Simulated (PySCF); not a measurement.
A species of formula C7H14 has this rotational fingerprint, computed with PBE0-D3(BJ)/def2-SVP geometry optimisation, gas phase in PySCF 2.14.0:

| Item | Value |
| --- | --- |
| Rotational constants | A = 4226, B = 2194, C = 1595 MHz |
| Dipole components | \|μa\| = 0.04 D, \|μb\| = 0.00 D, \|μc\| = 0.06 D |
| Inertial defect | -33.01 u·Å² |
| κ | -0.54 |

Problem. Which candidate fits, each taken in the one conformer that was computed?
A. `[CH3:1][CH:2]1[CH2:3][CH2:4][CH2:5][CH2:6][CH2:7]1` with C1–C2–C3–C4 179°, C2–C3–C4–C5 -55°, C3–C4–C5–C6 55°, C4–C5–C6–C7 -55° (methylcyclohexane)
B. `[CH3:1]/[CH:2]=[C:3](\[CH3:4])[CH2:5][CH2:6][CH3:7]` with C2–C3–C5–C6 -118°, C3–C5–C6–C7 61°
C. `[CH2:1]=[CH:2][CH2:3][CH2:4][CH2:5][CH2:6][CH3:7]` with C1–C2–C3–C4 119°, C2–C3–C4–C5 179°, C3–C4–C5–C6 180°, C4–C5–C6–C7 180°

Solution. A. It is CC1CCCCC1, an asymmetric top, point group Cs. The candidates at the same level (rigid rotor, commonest isotopes):

```
      SMILES  A (MHz)  B (MHz)  C (MHz)  μa (D)  μb (D)  μc (D)  Δ (u·Å²)  point group                        rotor
   CC1CCCCC1     4226     2194     1595    0.04    0.00    0.06    -33.01           Cs               asymmetric top
C/C=C(\C)CCC     4056     1478     1342    0.00    0.26    0.18    -89.94           C1               asymmetric top
    C=CCCCCC    11847    783.0    774.1    0.42    0.00    0.12    -35.22           C1  near-prolate asymmetric top
```

`C=CCCCCC` has A 180 % too high; `C/C=C(\C)CCC` has B 33 % too low. In the right answer the mirror of this Cs structure is the ac plane, so μb vanishes by symmetry. No structure here is proved a minimum.

Time and hardware: 3 timed runs behind this (PBE0-D3(BJ)/def2-SVP geometry optimisation; inputs of 21 atoms) took 49 s to 3 min of wall time each, on one thread of Arm Neoverse V2 or Intel Xeon Platinum 8488C (where recorded). Some hosts were shared with other jobs.
